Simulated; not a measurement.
CdCl (SMILES [Cl][Cd]), doublet, at a GFN2-xTB geometry (such geometries of metal compounds can be far from the true shape) (the spin is typed, not shown lowest) (core potentials on Cd).

Input for the program:
Input:
```yaml
crystal:
  periodic: [false, false, false]
  atoms:
    - {symbol: Cd, position_ang: [-0.00000000, -0.00000000, -0.63633937]}
    - {symbol: Cl, position_ang: [0.00000000, 0.00000000, 1.79672293]}
basis:
  gaussian:
    orbitals: def2-SVP
hamiltonian:
  xc: hse06
magnetization: {spin_polarized: true, initial_magnetization: 1}
```

Problem. Give the number of basis functions at the level HSE06/def2-SVP.

Solution. 49

Problem. Give the <S^2> at the level HSE06/def2-SVP.

Solution. 0.753
